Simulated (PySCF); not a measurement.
**Spin-Hamiltonian simulation**

Molecule: `InChI=1S/C5H9BO2/c1-4-5-6(7-2)8-3/h5H,1H2,2-3H3`.

Molfile (atoms numbered from 1):
```
C5H9BO2
     RDKit          3D

 17 16  0  0  0  0  0  0  0  0999 V2000
    3.3540   -0.5937    0.2807 C   0  0  0  0  0  0  0  0  0  0  0  0
    2.0719   -0.8383    0.2418 C   0  0  0  0  0  0  0  0  0  0  0  0
    0.7776   -1.0616    0.2062 C   0  0  0  0  0  0  0  0  0  0  0  0
   -0.2699    0.1011    0.2629 B   0  0  0  0  0  0  0  0  0  0  0  0
   -1.6174   -0.1137    0.2522 O   0  0  0  0  0  0  0  0  0  0  0  0
   -2.1977   -1.3849    0.1821 C   0  0  0  0  0  0  0  0  0  0  0  0
    0.1784    1.3784    0.3239 O   0  0  0  0  0  0  0  0  0  0  0  0
   -0.6957    2.4722    0.4034 C   0  0  0  0  0  0  0  0  0  0  0  0
    3.9261   -0.4252   -0.6372 H   0  0  0  0  0  0  0  0  0  0  0  0
    3.8899   -0.5416    1.2338 H   0  0  0  0  0  0  0  0  0  0  0  0
    0.4554   -2.1091    0.1379 H   0  0  0  0  0  0  0  0  0  0  0  0
   -3.2903   -1.2707    0.2321 H   0  0  0  0  0  0  0  0  0  0  0  0
   -1.9502   -1.8992   -0.7622 H   0  0  0  0  0  0  0  0  0  0  0  0
   -1.8832   -2.0298    1.0204 H   0  0  0  0  0  0  0  0  0  0  0  0
   -0.1846    3.3559   -0.0059 H   0  0  0  0  0  0  0  0  0  0  0  0
   -0.9634    2.6840    1.4525 H   0  0  0  0  0  0  0  0  0  0  0  0
   -1.6271    2.2994   -0.1581 H   0  0  0  0  0  0  0  0  0  0  0  0
  1  2  2  0
  2  3  2  0
  3  4  1  0
  4  5  1  0
  5  6  1  0
  4  7  1  0
  7  8  1  0
  1  9  1  0
  1 10  1  0
  3 11  1  0
  6 12  1  0
  6 13  1  0
  6 14  1  0
  8 15  1  0
  8 16  1  0
  8 17  1  0
M  END
```

Computed data (PySCF 2.14): B3LYP/pcJ-1 coupling constants (spin–dipole term only in couplings to heteroatoms), σ from GIAO-B3LYP/pcSseg-1, structure optimised with PBE0-D3(BJ)/def2-SVP. Averaged over atoms made equivalent by symmetry, fast rotation or ring inversion, a single conformation, relativity neglected, no solvent.

Scale: $^{1}$H vs TMS (reference shieldings calculated alike).

Shifts (ppm): H9/H10 4.66, H11 4.90.
Couplings (Hz): H9–H10: -15.9; H9–H11, H10–H11: -8.8.

The 3-spin Hamiltonian (Zeeman plus full scalar coupling among like nuclei) was diagonalised exactly; lines are Lorentzian, 0.4 Hz wide, and the maxima above 3 % are listed with the tallest set to 100.

(1) Give the $^{1}$H peak list of this spin system at 200 MHz.

(2) And at 400 MHz?

(3) Among coupled protons with different shifts, which pair is furthest from first order, and how does the field change that?

## Answers

(1) 
Hz from δ = 0 (height): 989.5 (26), 981.6 (35), 980.0 (38), 972.1 (53), 936.2 (100), 935.7 (97), 927.8 (66), 926.7 (62)

(2) 
Hz from δ = 0 (height): 1969.2 (30), 1960.8 (37), 1960.0 (38), 1951.6 (43), 1868.4 (100), 1868.1 (100), 1859.7 (76), 1859.2 (76)

(3) H9 and H11: Δν/J is about 5.5 at 200 MHz (intermediate, with clear roofing) and 10.9 at 400 MHz (close to first order). J in Hz doesn't depend on the field, while Δν in Hz grows in proportion to it.

Wall times with 17 atoms in the input: B3LYP/pcSseg-1 NMR shielding, 41 s; B3LYP/pcJ-1 indirect spin-spin coupling, 2.7 min. They ran on one thread of Arm Neoverse N1. This isn't a like-for-like benchmark. The hosts were shared, so the times are rough.
